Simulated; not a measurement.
Reactions of `C[O][InH][Br]`.

Gas-phase electronic energies from the program, PBE0-D4/def2-TZVP geometries. CBS: MP2 limit from def2 TZ/QZ plus the TZ coupled-cluster correction, frozen cores. This one scheme is used for every species. Double bonds are as drawn, so ΔE can hold a change between cis and trans. Functionals use def2-TZVPP. def2 core potentials past Kr. For Br, In outer-core shells are correlated without core-valence functions, which leaves a few kJ/mol of doubt a bond. Scalar relativity is left out up to krypton. One conformer a species, not always the lowest.

| reaction | PBE-D4 (kJ/mol) | MP2/CBS(def2) (kJ/mol) | ωB97M-V (kJ/mol) |
| --- | --- | --- | --- |
| `C[O][InH][Br]` + `CB(F)F` → `[CH3][InH][Br]` + `COB(F)F` | -68 | -73 | -77 |
| `C[O][InH][Br]` + `N#C/C=C/F` → `C[O][InH][C]#N` + `F/C=C/Br` | 166 | 162 | 157 |
| `C[O][InH][Br]` + `C[SiH](C)CO` → `C[O][In]([OH])[Br]` + trimethylsilane | -120 | -146 | -122 |
| `C[O][InH][Br]` + silanol → `[SiH3][O][InH][Br]` + CH₃OH | -13 | -20 | -20 |
| `C[O][InH][Br]` + CH₃OH → `C[O][InH][O]C` + HBr | 116 | 120 | 121 |
| `C[O][InH][Br]` + `FC1C[SiH2]1` → `C[O][InH2]` + `F[C@H]1C[Si@@H]1Br` | 48 | 56 | 51 |
| `C[O][InH][Br]` + NH₃ → `[NH2][InH][Br]` + CH₃OH | 20 | 17 | 15 |
| `C[O][InH][Br]` + HBr → `[Br][InH][Br]` + CH₃OH | -99 | -105 | -106 |
| `C[O][InH][Br]` + CH₄ → `C[O][InH][CH3]` + HBr | 161 | 169 | 165 |
| `C[O][InH][Br]` + `C#N` → `C[O][InH][C]#N` + HBr | 100 | 105 | 97 |

Question: Give the CCSD(T)/CBS values in the same order. (Estimate.)

Answer: the program gave: -72, 157, -135, -21, 118, 57, 18, -102, 166, 101 kJ/mol.

Largest T1 diagnostic: 0.017, for `C[O][InH][C]#N`.

Wall-clock times of runs on species here (2 to 15 atoms): PBE-D4/def2-TZVPP single point (24 runs), 0.3 to 4.1 s each; PBE0-D4/def2-TZVP vibrational analysis (21 runs), 1.7 s to 4.1 min each. They ran on 2 to 4 threads of various AMD EPYC, Arm Neoverse and Intel Xeon processors (where recorded). Some hosts were shared with other jobs. The program was a development build.
